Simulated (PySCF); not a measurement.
A survey of 33S NMR shifts

Non-relativistic, equivalent nuclei averaged, one conformer, in vacuum. Geometry from GFN2-xTB; shieldings: GIAO PBE0/pcSseg-1; PySCF 2.14.

Shieldings were converted by a linear fit to measured shifts: 33S: δ = 158.28 − 0.937σ (rms 33.3 ppm, 20 shifts vs sulfate, solution or neat liquid). A few per cent of atoms miss by over 2 rms, more outside the fitted compound classes.

Task: Give the 33S shifts of `C=C[SiH2]OCSC`, `CC(=O)CSC[SiH3]`, `C=CS[SiH2]COC`.

Result: 
```csv
compound,environment,δ (ppm)
C=C[SiH2]OCSC,sulfide sulfur,-320
CC(=O)CSC[SiH3],sulfide sulfur,-324
C=CS[SiH2]COC,"sulfur bonded to C, Si",-376
```

Task: Order these by 33S shift, lowest first.
A. C=CCO[SiH2]SC
B. C=CCOCS[SiH3]
C. CC(=S)OCC[SiH3]
D. COC[SiH]1CSC1
E. CC[SiH2]OC(C)=S

Result: A (-495 ppm, sulfur bonded to C, Si), B (-448 ppm, sulfur bonded to C, Si), D (-347 ppm, sulfide sulfur), C (105 ppm, thione sulfur), E (221 ppm, thione sulfur).

Time and hardware: 8 timed runs behind this (PBE0/pcSseg-1 NMR shielding; inputs of 17 atoms) took 29 to 99 s of wall time each (median 56 s), on one thread of various Arm Neoverse and Intel Xeon processors. The hosts were shared with other jobs, which can slow a run.
